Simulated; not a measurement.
Consider the formal exchange of groups at the Si–C bond: `C[Si](C)(C)C[Si](C)(F)F` + CH₄ → `C[Si](C)(C)C` + `C[Si](C)(F)F`.

Calculated with an electronic-structure code (gas phase, PBE0-D4/def2-TZVP geometries, no zero-point term in ΔE). CCSD(T)/CBS adds triple-zeta CCSD(T) − MP2 to the extrapolated MP2 energy (def2 sets, frozen cores). This one scheme is used for every species. DFT in def2-TZVPP. One conformer a species, not always the lowest.

`C[Si](C)(C)C[Si](C)(F)F`:

Z-matrix (Å, degrees):
```
C
Si 1 1.871
H 1 1.093 2 110.5
H 1 1.092 2 111.5 3 120.3
H 1 1.093 2 111.2 3 -119.6
C 2 1.871 1 110.4 3 -61.1
C 2 1.875 1 109.6 3 59.7
C 2 1.891 1 109.7 3 177.9
H 6 1.093 2 110.5 1 61.1
H 6 1.093 2 111.2 1 -179.3
H 6 1.092 2 111.5 1 -59.2
H 7 1.093 2 111.3 1 179.5
H 7 1.093 2 111.3 1 59.2
H 7 1.094 2 110.8 1 -60.7
Si 8 1.838 2 118.5 1 60.6
H 8 1.097 2 108.0 1 -62.2
H 8 1.097 2 108.0 1 -176.7
C 15 1.846 8 116.3 2 179.8
F 15 1.599 8 109.3 2 57.3
F 15 1.599 8 109.3 2 -57.6
H 18 1.093 15 110.9 8 59.9
H 18 1.093 15 110.8 8 -60.1
H 18 1.092 15 110.5 8 179.9
```

CH₄:

Z-matrix (Å, degrees):
```
C
H 1 1.090
H 1 1.090 2 109.5
H 1 1.090 2 109.5 3 -120.0
H 1 1.090 2 109.5 3 120.0
```

`C[Si](C)(C)C`:

Z-matrix (Å, degrees):
```
C
Si 1 1.876
H 1 1.093 2 111.2
H 1 1.093 2 111.2 3 -120.0
H 1 1.093 2 111.2 3 120.0
C 2 1.876 1 109.5 3 60.1
C 2 1.876 1 109.5 3 -59.9
C 2 1.876 1 109.5 3 -180.0
H 6 1.093 2 111.2 1 60.1
H 6 1.094 2 111.2 1 -179.9
H 6 1.093 2 111.2 1 -59.9
H 7 1.093 2 111.2 1 -180.0
H 7 1.094 2 111.2 1 60.0
H 7 1.093 2 111.2 1 -59.9
H 8 1.093 2 111.2 1 60.0
H 8 1.093 2 111.2 1 -180.0
H 8 1.093 2 111.2 1 -60.0
```

`C[Si](C)(F)F`:

Cartesian coordinates in Å:
```
C 0.276 -0.552 -1.473
Si -0.607 0.227 -0.053
C 0.341 0.321 1.527
F -1.049 1.702 -0.472
F -1.961 -0.576 0.210
H 0.554 -1.582 -1.241
H 1.188 0.001 -1.715
H -0.360 -0.563 -2.361
H 0.622 -0.677 1.872
H -0.259 0.794 2.307
H 1.255 0.906 1.398
```

CCSD(T)/CBS gives +4.0 kcal/mol.

(1) Another level gave +4.4 kcal/mol. Which?
A. PBE-QIDH/def2-TZVPP
B. BLYP/def2-TZVPP
C. MP2/def2-TZVPP
D. CAM-B3LYP/def2-TZVPP

Largest T1 diagnostic among the species: 0.011.

Results:

(1) C. MP2/def2-TZVPP 4.4, PBE-QIDH 3.4, CAM-B3LYP 2.1, BLYP 1.1 kcal/mol.

At CCSD(T), def2-SVP lies +1.4 kcal/mol from the extrapolated value and def2-TZVPP +0.1 kcal/mol. From BLYP to BHLYP (50 % exact exchange), in def2-TZVPP and without D4, ΔE moves by +0.9 kcal/mol.

CCSD(T)/CBS has its own doubt, a few kJ/mol and more with outer-core shells, so smaller differences from it don't rank the levels.

Wall-clock times of runs on species here (5 to 23 atoms): PBE0-D4/def2-TZVPP single point (4 runs), 0.25 to 7 s each on 2 to 6 threads, plus one NVIDIA H100 GPU for 2 of the runs; CCSD(T)/def2-SVP single point (4 runs), 0.2 to 8 s each on 2 to 6 threads, plus one NVIDIA H100 GPU for 2 of the runs; PBE0-D4/def2-TZVP relaxation (4 runs), 0.85 to 29 s each on 2 to 6 threads, plus one NVIDIA H100 GPU for 2 of the runs; CCSD(T)/def2-TZVPP single point (4 runs), 0.55 s to 2.7 min each on 2 to 6 threads, plus one NVIDIA H100 GPU for 2 of the runs; PBE0-D4/def2-TZVP vibrational analysis (2 runs), 1.7 s to 2 min each on 2 to 4 threads. They ran on AMD EPYC 7R13 or Arm Neoverse V2 (where recorded). Some hosts and some GPUs were shared, so the times are rough. The program was a development build.
